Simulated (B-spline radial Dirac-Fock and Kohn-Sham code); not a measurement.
# Magnetic form factor of the 5f shell of Md¹⁰⁺

System: Md¹⁰⁺, [Rn] 5f5.

Input of the calculation (task.json; shells as n, l, electrons):

```json
{"items": [{
  "Z": 101,
  "q": 10,
  "cfg": [[1, 0, 2], [2, 0, 2], [2, 1, 6], [3, 0, 2], [3, 1, 6], [3, 2, 10], [4, 0, 2], [4, 1, 6], [4, 2, 10], [4, 3, 14], [5, 0, 2], [5, 1, 6], [5, 2, 10], [5, 3, 5], [6, 0, 2], [6, 1, 6]],
  "A": 258,
  "rrms": 5.8921,
  "do": ["scatter"],
  "s": [0.0, 0.05, 0.1, 0.15, 0.2, 0.25, 0.3, 0.35, 0.4, 0.45, 0.5, 0.6, 0.7, 0.8, 0.9, 1.0, 1.1, 1.2, 1.4, 1.6, 1.8, 2.0, 2.5, 3.0, 3.5, 4.0, 5.0, 6.0],
  "pz": [0, 0.1, 0.14, 0.19, 0.25, 0.35, 0.47, 0.65, 0.88, 1.2, 1.6, 2.2, 3.1, 4.2, 5.7, 7.8, 11.0, 14.0, 20.0, 27.0, 37.0],
  "hv_scatter": [1000, 2000, 10000, 17479.3, 20000, 50000, 100000, 1000000]
}]}
```

Run with: `python xray_run.py task.json out`

These are calculated numbers from a radial B-spline solver; the model is relativistic Hartree-Fock (Dirac-Fock) wave functions, averaged over the configuration. ⟨j_K⟩ is the integral of the 5f radial density with the spherical Bessel function j_K(4πsr), s = sin θ/λ.

Hund's rules give S = 5/2, L = 5, J = 5/2 for 5f5, so g = 0.286, and the dipole approximation is F = ⟨j0⟩ + C₂⟨j2⟩ with C₂ = (2 − g)/g = 6.000.

```tsv
s (Å⁻¹)	⟨j0⟩	⟨j2⟩	⟨j4⟩	⟨j6⟩	F (dipole)
0	1.0000	0.0000	0.0000	0.0000	1.0000
0.05	0.9843	0.0062	0.0000	0.0000	1.0218
0.1	0.9387	0.0242	0.0002	0.0000	1.0839
0.15	0.8671	0.0517	0.0011	0.0000	1.1770
0.2	0.7753	0.0853	0.0033	0.0001	1.2871
0.25	0.6705	0.1214	0.0074	0.0003	1.3988
0.3	0.5600	0.1561	0.0138	0.0008	1.4968
0.35	0.4505	0.1864	0.0226	0.0017	1.5688
0.4	0.3477	0.2098	0.0336	0.0033	1.6062
0.45	0.2555	0.2249	0.0464	0.0057	1.6051
0.5	0.1766	0.2315	0.0601	0.0090	1.5657
0.6	0.0615	0.2213	0.0869	0.0186	1.3895
0.7	-0.0012	0.1885	0.1080	0.0313	1.1297
0.8	-0.0248	0.1449	0.1198	0.0452	0.8448
0.9	-0.0242	0.1008	0.1214	0.0581	0.5807
1	-0.0116	0.0625	0.1144	0.0684	0.3636
1.1	0.0043	0.0331	0.1012	0.0748	0.2028
1.2	0.0187	0.0129	0.0848	0.0773	0.0959
1.4	0.0355	-0.0049	0.0508	0.0716	0.0063
1.6	0.0368	-0.0040	0.0239	0.0573	0.0126
```

Radial moments of the shell: ⟨r²⟩ = 0.8570, ⟨r⁴⟩ = 1.163, ⟨r⁶⟩ = 2.326 in powers of bohr.
